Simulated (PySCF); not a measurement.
PySCF calculation with shielding tensors at PBE0/pcSseg-1 (GIAO) and geometry: GFN2-xTB; one computed conformer, non-relativistic, no solvent, equivalent nuclei averaged.

Chemical shifts δ = σref − σ; ¹H (σref 31.72), ¹³C (σref 186.93) vs TMS, all at this level. Shifts are as computed. Against solution values, carbons near 30 ppm lie about +3 ppm off and those near 130 ppm about +5 ppm; carbons on Cl a further +6 ppm. Of 1211 compounds with measured shifts, 218 miss one by over three times the rms of a fit or turn the order of signals round; such compounds aren't used in these exercises. Carbons bonded to Cl come out too deshielded. OH and NH positions are gas-phase values without hydrogen bonding to other molecules.

Question: Order these molecules by the shift of their most shielded carbon, lowest δ first.
A. C#C[C@@H]1[C@H]2CC[C@]1(Cl)C[C@H]2F
B. Oc1cccnc1
C. O=C1CC=CO1

Answer: A (26.0 ppm, sp3 CH2 in a ring), C (35.7 ppm, sp3 CH2 α to a carbonyl), B (126.7 ppm, aromatic CH).

Question: Order these molecules by the shift of their most deshielded carbon-bound hydrogen, lowest δ first.
A. O=C1CC=CO1
B. O=CN1C[C@H]1C(F)(F)F
C. CC(C)(C)OC(C)(C)C
D. C#C[C@@H]1[C@H]2CC[C@]1(Cl)C[C@H]2F

Answer: C (1.28 ppm, hydrogen on a methyl carbon), D (4.69 ppm, hydrogen on an sp3 CH bonded to F), A (6.92 ppm, hydrogen on an alkene carbon bearing oxygen), B (8.77 ppm, hydrogen on an amide carbonyl carbon).

Question: How many ¹³C and ¹H signals does each give (equivalence by symmetry and fast rotation, but not about amide C–N or C=N bonds)? `CC(C)(C)OC(C)(C)C`, `Oc1cccnc1`, `O=CN1C[C@H]1C(F)(F)F`, `O=C1CC=CO1`, `C#C[C@@H]1[C@H]2CC[C@]1(Cl)C[C@H]2F`

Answer: CC(C)(C)OC(C)(C)C: 2 C, 1 H; Oc1cccnc1: 5 C, 5 H; O=CN1C[C@H]1C(F)(F)F: 4 C, 4 H; O=C1CC=CO1: 4 C, 3 H; C#C[C@@H]1[C@H]2CC[C@]1(Cl)C[C@H]2F: 9 C, 10 H.

Timing: 5 timed runs behind this (PBE0/pcSseg-1 NMR shielding; inputs of 10 to 27 atoms) needed 10 s to 1.7 min of wall time each (median 21 s), on one thread of Arm Neoverse V2 (where recorded). Some hosts were shared with other jobs.
